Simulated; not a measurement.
`[SiH3][O][Zn][Cl]` + H–F → `[F][Zn][Cl]` + `O[SiH3]` at 600 K and 1 bar (ligand exchange at a Zn–O bond).

Gas-phase electronic energies from the program, PBE0-D4/def2-TZVP geometries. CBS: MP2 limit from def2 TZ/QZ plus the TZ coupled-cluster correction, frozen cores. This one scheme is used for every species. Scalar relativity is left out up to krypton. One conformer a species, not always the lowest.

```json
{"species": "`[SiH3][O][Zn][Cl]`", "CCSD(T)/CBS energy (Eh)": "-2604.33020", "H − E (kJ/mol)": "131.9", "S (J/(mol·K))": "436.6"}
{"species": "H–F", "CCSD(T)/CBS energy (Eh)": "-100.39570", "H − E (kJ/mol)": "42.3", "S (J/(mol·K))": "194.0"}
{"species": "`[F][Zn][Cl]`", "CCSD(T)/CBS energy (Eh)": "-2338.03728", "H − E (kJ/mol)": "39.0", "S (J/(mol·K))": "311.0"}
{"species": "`O[SiH3]`", "CCSD(T)/CBS energy (Eh)": "-366.69042", "H − E (kJ/mol)": "135.7", "S (J/(mol·K))": "307.9"}
```

H − E and S are ideal-gas, rigid-rotor, harmonic terms from PBE0-D4/def2-TZVP, for one conformer and one mirror image of each species. 1 Eh = 2625.50 kJ/mol, R = 8.31446 J/(mol·K).

Task: By hand: ΔE, ΔH, ΔS and ΔG.

Result: ΔE = (-2338.03728) + (-366.69042) − (-2604.33020) − (-100.39570) = -0.00180 Eh = -4.7 kJ/mol. Δ(H − E) = 39.0 + 135.7 − 131.9 − 42.3 = 0.5, so ΔH = -4.2 kJ/mol. ΔS = 311.0 + 307.9 − 436.6 − 194.0 = -11.7 J/(mol·K). ΔG = -4.2 − 600 × (-11.7)/1000 = 2.8 kJ/mol.

Task: By hand: the equilibrium constant, and the temperature at which ΔG would vanish if ΔH and ΔS stayed fixed.

Result: log₁₀ K = −ΔG/(RT ln 10) = -0.2. ΔG = 0 at ΔH/ΔS = 359 K, though so small a ΔH makes that figure unsure.

TΔS isn't small against ΔH here. The sign of ΔG lies within the doubt. A doubt of 5 kJ/mol in ΔE shifts log₁₀ K by 0.4 here. Other conformers and mirror images would add mixing entropy, several J/(mol·K) or more a flexible species. Modes under 60 cm⁻¹, often nearly free rotors, make the harmonic entropy too high. These are equilibria of isolated gas molecules and say nothing of rates. Largest T1 diagnostic: 0.016 (customary marks: 0.02 for closed shells, 0.045 for open ones).

Wall times of runs on species here (2 to 7 atoms): PBE0-D4/def2-TZVP relaxation (4 runs), 0.76 to 40 s each; PBE0-D4/def2-TZVP vibrational analysis (4 runs), 1.2 to 87 s each. They ran on 2 to 4 threads of Arm Neoverse V1 (where recorded). Some hosts were shared, and the program was a development build.
